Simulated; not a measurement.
A set of 12 reactions (group exchange), with CCSD(T)/CBS values in kJ/mol:

```
                                                                           reaction      ΔE
                                    `O[SiH]1NC1(F)F` + CH₄ → `C[SiH]1NC1(F)F` + H₂O   109.7
            `[CH3][Al]([NH2])[SiH3]` + `O[SiH3]` → `[NH2][Al]([SiH3])[SiH2]O` + CH₄     2.5
           `[CH3][In]([CH3])[SeH]` + `CC(F)F` → `CC(F)(F)[SeH]` + `[CH3][InH][CH3]`   190.5
               `[Br][InH][CH]1C=N1` + `CO[SiH3]` → `[SiH3][O][InH][Br]` + `CC1C=N1`  -141.3
                              `C=[C](F)[GeH3]` + `CBCl` → `C[B](Cl)[GeH3]` + `C=CF`    -9.8
                                  `CC#CCCCCC` + `C[SiH3]` → `CC#C[SiH2]C` + `CCCCC`   -62.8
`[NH2][Zn][CH2][TeH]` + `[SiH3]C(Cl)Cl` → `[SiH3]C(Cl)(Cl)[TeH]` + `[CH3][Zn][NH2]`     5.9
                      `CC(F)C[SiH3]` + `F[SiH](F)F` → `F[SiH](F)[SiH3]` + `CC(F)CF`   255.2
              `[SiH3][SiH]1C[SiH2]O1` + `C#CCO` → `O[SiH]1C[SiH2]O1` + `C#CC[SiH3]`  -215.5
                `FC(F)(F)C(F)(F)C(F)(F)F` + `CF` → `FCC(F)(C(F)(F)F)C(F)(F)F` + H–F   -41.9
                                        `CC/C=C(/C)CC` + CH₄ → `C/C=C(/C)CC` + `CC`     9.0
                       `[CH3][Ga]([SH])[SH]` + `CF` → `[CH3][Ga]([SH])[CH2]F` + H₂S   123.4
```

Gas-phase electronic energies from the program, PBE0-D4/def2-TZVP geometries. CCSD(T)/CBS adds triple-zeta CCSD(T) − MP2 to the extrapolated MP2 energy (def2 sets, frozen cores). This one scheme is used for every species. Double bonds are as drawn, so ΔE can hold a change between cis and trans. DFT in def2-TZVPP. B3LYP here is the variant with VWN-RPA as its local correlation; programs differ in this. def2 core potentials past Kr. For Br, Ga, Ge, In, Se, Te outer-core shells are correlated without core-valence functions, which leaves a few kJ/mol of doubt a bond. Scalar relativity is left out up to krypton. Each species was taken in one conformer, which may not be the lowest.

(1) Give the mean, mean absolute and largest difference (level minus CCSD(T)/CBS, kJ/mol) for: PBE-D4, r2SCAN-D4, PBE0-D4, ωB97X-V, ωB97M-V, PBE, B3LYP, MP2/def2-TZVPP, CCSD/def2-TZVPP, CCSD(T)/def2-TZVPP, HF/def2-QZVPP, MP2/def2-QZVPP, HF/CBS(def2), MP2/CBS(def2). (Estimate.)

The largest T1 diagnostic in the set is 0.014, for `[CH3][Zn][NH2]` (customary mark 0.02).

CCSD(T)/CBS is a level of theory with its own doubt, and the functionals carry their triple-zeta basis error, so these figures describe this set and don't rank the functionals.

Results:

(1) The calculation gave: 
```tsv
level	mean	mean absolute	largest
PBE-D4	-2.1	12.1	-34.9
r2SCAN-D4	0.4	5.1	16.0
PBE0-D4	-0.2	8.3	-24.2
ωB97X-V	0.6	6.5	-18.4
ωB97M-V	0.7	4.6	-11.2
PBE	-1.2	12.2	-37.4
B3LYP	2.6	8.4	27.1
MP2/def2-TZVPP	1.9	5.3	15.2
CCSD/def2-TZVPP	2.0	3.0	8.7
CCSD(T)/def2-TZVPP	1.2	2.6	-5.5
HF/def2-QZVPP	8.6	12.6	34.9
MP2/def2-QZVPP	1.2	5.9	17.5
HF/CBS(def2)	8.6	12.6	35.0
MP2/CBS(def2)	0.7	6.4	17.5
```

Wall times of runs on species here (2 to 22 atoms): PBE-D4/def2-TZVPP single point (45 runs), 0.2 to 8 s each on 2 to 4 threads, plus one NVIDIA H100 GPU for 6 of the runs; r2SCAN-D4/def2-TZVPP single point (45 runs), 0.45 to 11 s each on 2 to 4 threads, plus one NVIDIA H100 GPU for 6 of the runs; wB97X-V/def2-TZVPP single point (45 runs), 0.4 to 12 s each on 2 to 4 threads, plus one NVIDIA H100 GPU for 6 of the runs; wB97M-V/def2-TZVPP single point (45 runs), 0.55 to 18 s each on 2 to 4 threads, plus one NVIDIA H100 GPU for 6 of the runs; PBE0-D4/def2-TZVP relaxation (45 runs), 0.6 s to 2 min each on 2 to 4 threads, plus one NVIDIA H100 GPU for 6 of the runs; PBE0-D4/def2-TZVP vibrational analysis (38 runs), 0.8 s to 4.6 min each on 2 to 4 threads, plus one NVIDIA H100 GPU for 2 of the runs. They ran on various AMD EPYC, Arm Neoverse and Intel Xeon processors (where recorded). Some hosts and some GPUs were shared, and the program was a development build.
